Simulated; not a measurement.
Computed with an electronic-structure code on PBE0-D4/def2-TZVP structures; ΔE is electronic, products minus reactants. CBS: MP2 limit from def2 TZ/QZ plus the TZ coupled-cluster correction, frozen cores. This one scheme is used for every species. Functionals use def2-TZVPP. Elements past krypton have def2 core potentials. For In outer-core shells are correlated without core-valence functions, which leaves a few kJ/mol of doubt a bond. Each species was taken in one conformer, which may not be the lowest.

Reaction (substitution at a C–O bond): `CC[O][AlH2]` + `C[NH][InH2]` → `CC[N](C)[InH2]` + `[OH][AlH2]`

```tsv
level	ΔE (kJ/mol)
CAM-B3LYP-D4	-17.0
LC-ωPBE	-17.0
```

Problem. What does CCSD(T)/CBS give? (Best estimate.)

Solution. The program gave: -31.2 kJ/mol. The listed levels differ from it by 14.2, 14.2 kJ/mol.

Largest T1 diagnostic among the species: 0.016.

The D4 term adds −9.0 kJ/mol with B3LYP and −4.9 kJ/mol with PBE0; it sums over pairs of atoms, weighted by their polarisabilities, and B3LYP, whose exchange is more repulsive, gets the larger term. Leaving LDA and LC-ωPBE aside and taking each functional with its dispersion term where it has one, the values, not all of them listed here, spread over 9.9 kJ/mol, from revPBE-D4 to CAM-B3LYP-D4. LDA lies −13.0 kJ/mol from PBE without D4. In def2-TZVPP, CCSD(T) changes the Hartree–Fock value by −27.7 kJ/mol (the triples alone add −4.0 kJ/mol) and MP2 changes it by −34.7 kJ/mol.

B3LYP here is the variant with VWN-RPA as its local correlation; programs differ in this.

CCSD(T)/CBS has its own doubt, a few kJ/mol and more with outer-core shells, so smaller differences from it don't rank the levels.

Wall times of runs on species here (5 to 15 atoms): revPBE-D4/def2-TZVPP single point (4 runs), 0.5 to 2.9 s each; PBE0-D4/def2-TZVPP single point (4 runs), 0.7 to 3.9 s each; B3LYP-D4/def2-TZVPP single point (4 runs), 0.85 to 7 s each; CCSD(T)/def2-TZVPP single point (4 runs), 2.9 s to 6.5 min each. They ran on 2 to 8 threads of Arm Neoverse V2 (where recorded). Some hosts were shared, so the times are rough. The program was a development build.
